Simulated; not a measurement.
All values below come from frozen-core CCSD(T)/cc-pVTZ // PBE0-D3(BJ)/def2-TZVP run with an electronic-structure code.

Input:
```yaml
crystal:
  periodic: [false, false, false]
  atoms:
    - { symbol: C, position_ang: [0.140221, 0.87275, -0.028251] }
    - { symbol: N, position_ang: [1.254314, 0.696047, -0.071035] }
    - { symbol: H, position_ang: [-0.92594, 1.053231, 0.012121] }
    - { symbol: H, position_ang: [-1.388287, -1.581427, -0.27541] }
    - { symbol: H, position_ang: [-1.334766, -1.572023, 0.471674] }
    - { symbol: H, position_ang: [2.254459, 0.531422, -0.109098] }
basis:
  gaussian: { orbitals: cc-pVTZ }
correlation:
  method: ccsd_t
total_charge: 1
```

Output:

```
WARN dft: RAYON_NUM_THREADS=2 ignored (pool sized by the plan → 2); use --threads N
Functional definition: HF
653 factors; integrals over basis functions are off by at most 1.0e-3 eV
mean field evaluation 1: about -2563.8234 eV, gradient 4.0e1 eV
mean field evaluation 2: about -2563.8248 eV, gradient 4.0e1 eV
mean field evaluation 4: about -2566.8132 eV, gradient 4.2e0 eV
mean field evaluation 8: about -2566.8561 eV, gradient 3.1e-5 eV
mean field evaluation 16: about -2566.8551 eV, gradient 8.9e-2 eV
mean field -2566.85605124 eV, -94.3302200054 hartree, gradient 1.7e-6 eV, S^2 0.000000; 0 other end points of the search recorded, 0 dependent functions left out
2 core orbitals not correlated
reference -2566.85605124 eV, -94.3302200054 hartree; 6, 6 occupied and 108, 108 virtual orbitals, 653 factors
second order -10.01741016 eV of doubles, -0.00000000 eV of singles
cycle   1  -10.03689459 eV  change   -1.9e-2 eV  update   8.0e-2
cycle   2  -10.36916851 eV  change   -3.3e-1 eV  update   2.6e-2
cycle   3  -10.46014719 eV  change   -9.1e-2 eV  update   1.3e-2
cycle   4  -10.45639459 eV  change    3.8e-3 eV  update   3.2e-3
cycle   5  -10.45978737 eV  change   -3.4e-3 eV  update   1.3e-3
cycle   6  -10.46020793 eV  change   -4.2e-4 eV  update   2.4e-4
cycle   7  -10.46023643 eV  change   -2.8e-5 eV  update   5.0e-5
cycle   8  -10.46026665 eV  change   -3.0e-5 eV  update   1.3e-5
cycle   9  -10.46026984 eV  change   -3.2e-6 eV  update   4.3e-6
perturbative correction -0.44166926 eV, -0.0162310461 hartree
Total energy: -2577.75799034 eV, -94.7308588779 hartree
```

Cost: about 8 core-seconds (a rough figure).
